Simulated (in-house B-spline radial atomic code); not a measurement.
**Ionising the nobelium ion No⁴⁺ with different functionals**

Computed with an all-electron radial atomic-structure program (B-spline basis): four-component Dirac-Coulomb Hamiltonian, Fermi nucleus of rms radius 5.89892 fm, spin-restricted, spherical fractional occupations for the functionals, and exact exchange of hybrids averaged over the configuration. The ionisation energy is the difference of two self-consistent energies, [Rn] 5f12 → [Rn] 5f11, without Breit or QED terms; ε is the level of the shell that loses the electron (mean over j). The electron is taken from both j subshells in proportion to 2j + 1, so the result is a j average, not the step between ground levels.

```json
{"method": "BHandHLYP", "rung": "global hybrid", "ΔSCF (eV)": "?", "-ε(5f) (eV)": "?"}
{"method": "wB97X", "rung": "range-separated hybrid", "ΔSCF (eV)": "?", "-ε(5f) (eV)": "?"}
{"method": "HSE06", "rung": "range-separated hybrid", "ΔSCF (eV)": "62.24", "-ε(5f) (eV)": "55.75"}
{"method": "LC-wPBE", "rung": "range-separated hybrid", "ΔSCF (eV)": "62.32", "-ε(5f) (eV)": "58.66"}
```

(1) What does BHandHLYP give?

(2) What does wB97X give?

(3) Among the functionals, which spreads more, the ΔSCF values or the orbital energies?

(4) How do they compare with the NIST value?

Results:

(1) ΔSCF 61.65 eV, and -ε(5f) = 58.66 eV.

(2) ΔSCF 62.08 eV, and -ε(5f) = 58.50 eV.

(3) The orbital energies: ΔSCF values span about 0.67 eV and the orbital energies 2.92 eV; here energy differences depend much less on the functional than eigenvalues do.

(4) NIST lists 60 eV ± 1.9 (tabulated theory, ground level to ground level). Errors run from +1.65 to +2.32 eV; all lie within about twice that uncertainty, so the table can't rank the methods.

Time and hardware: 4 timed runs behind this needed 5.1 to 28 s of wall time each, on one thread (processor not recorded).
